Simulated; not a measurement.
A nucleus of charge 91.25 with 91 electrons, 91 electrons, occupied as [Rn] 5f2 6d1 7s2.

Method: scalar-relativistic Kohn-Sham, PBEsol, spin-unpolarised, spherical densities, finite nucleus; Fermi nuclear charge, rms radius 5.6995 fm; computed with a radial shooting solver on a logarithmic mesh with Libxc functionals.

Energy parts (hartree):
part                       energy
total                 -27375.3299
kinetic                32042.5972
electron-nucleus      -69161.4523
Hartree                10201.5011
exchange-correlation    -457.9759

Orbitals (lengths in bohr, moments of r in powers of bohr; r(90%) holds 90 % of the orbital's charge):
| orbital | occ. | eigenvalue (hartree) | <r^4> | r(90%) | <1/r> |
|---|---|---|---|---|---|
| 1s | 2 | -4175.036 | 2.049e-07 | 0.0256 | 120.8 |
| 2s | 2 | -778.3753 | 0.00002817 | 0.0906 | 28.46 |
| 2p | 6 | -649.0472 | 0.00002541 | 0.0882 | 23.90 |
| 3s | 2 | -196.0418 | 0.0009946 | 0.220 | 10.50 |
| 3p | 6 | -160.0423 | 0.001178 | 0.230 | 9.214 |
| 3d | 10 | -128.2822 | 0.0009085 | 0.216 | 8.558 |
| 4s | 2 | -49.73201 | 0.02022 | 0.464 | 4.581 |
| 4p | 6 | -37.96013 | 0.02797 | 0.504 | 4.039 |
| 4d | 10 | -25.93944 | 0.03532 | 0.537 | 3.649 |
| 4f | 14 | -13.14533 | 0.04154 | 0.559 | 3.303 |
| 5s | 2 | -11.05539 | 0.3707 | 0.957 | 2.058 |
| 5p | 6 | -7.43035 | 0.6117 | 1.09 | 1.777 |
| 5d | 10 | -3.57407 | 1.283 | 1.31 | 1.469 |
| 5f | 2 | -0.18304 | 21.94 | 2.52 | 0.8828 |
| 6s | 2 | -1.78427 | 8.936 | 2.12 | 0.8802 |
| 6p | 6 | -0.91164 | 21.79 | 2.66 | 0.7016 |
| 6d | 1 | -0.14841 | 244.6 | 4.86 | 0.4124 |
| 7s | 2 | -0.20641 | 467.7 | 5.73 | 0.3161 |

The highest occupied level is 6d at -4.038 eV. The electron density at the nucleus is 6.428e+06 e/bohr^3 (large components only). The density falls to 0.001 e/bohr^3 at r = 5.30 bohr. Summed over all electrons, <r^2> = 99.87 bohr^2, which gives a Langevin (diamagnetic) susceptibility term of -79.1 x 10^-6 cm^3/mol.

Timing: the calculation behind this took 0.19 s on one thread (processor not recorded).
